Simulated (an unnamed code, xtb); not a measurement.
## Ranking isomers of C5H6N2S2

8 gas-phase structures of C5H6N2S2, from a drawn sample of its isomers (lower ones may exist). Each was relaxed with GFN2-xTB; where two conformers were screened, the lower at r2SCAN-D4/def2-SVP is listed:

A. `c1nc(SC2CC2)ns1`, a singlet
B. `CC(=S)c1nc(C)ns1`, a singlet
C. `CC(=S)c1nsnc1C`, a singlet
D. `c1nsc(SC2CC2)n1`, a singlet
E. `CC(=S)c1nsc(C)n1`, a singlet
F. `CS/C=C\c1ncns1`, a singlet
G. `C=Cc1nsnc1SC`, a singlet
H. `C=Cc1nsc(CS)n1`, a singlet

Which do you expect lowest at r2SCAN-D4/def2-SVP, and how would the others follow?

Calculated order at r2SCAN-D4/def2-SVP: B (0.0), E (3.8), C (8.6), F (11.5), H (12.2), G (19.2), D (22.8), A (24.1) kcal/mol. Less than 1 kcal/mol parts F and H, so the order within that pair means little.

Energies above the lowest of each column, in kcal/mol; the last columns are at B3LYP/def2-SVP geometries and were run for some of them only (a dash: not run or not comparable):

```tsv
structure	GFN2-xTB	HF/STO-3G	r2SCAN-D4/def2-SVP	B3LYP/def2-SVP	CCSD(T)/def2-SVP + ΔMP2/def2-TZVPP
B	0.0	1.6	0.0	0.0	0.0
E	1.9	1.4	3.8	3.7	3.6
C	3.8	9.6	8.6	8.9	5.4
F	13.3	4.3	11.5	11.0	9.7
H	13.9	8.6	12.2	9.9	8.5
G	17.2	5.6	19.2	18.1	–
D	16.2	0.0	22.8	–	–
A	16.3	1.2	24.1	–	–
```

CCSD(T)/def2-SVP + ΔMP2/def2-TZVPP puts B lowest of those it was run on; HF/STO-3G picks D. CCSD(T)/def2-SVP + ΔMP2/def2-TZVPP orders those it was run on as B (0.0), E (3.6), C (5.4), H (8.5), F (9.7) kcal/mol. Flexible structures stand in one conformer each, not always the lowest. Frequencies (GFN2-xTB) were run for B, C, E, F, H alone. The ΔMP2 step shifts differences by up to 6.3 kcal/mol, which makes them less sure. ΔMP2 is the change of the MP2 energy from the smaller to the larger basis.

Over these structures GFN2-xTB departs from r2SCAN-D4/def2-SVP by 3.0 kcal/mol on average once a common shift is removed. The r2SCAN-D4/def2-SVP energy: about 0.85 s on a shared host (unnamed code, xtb 6.7.1).
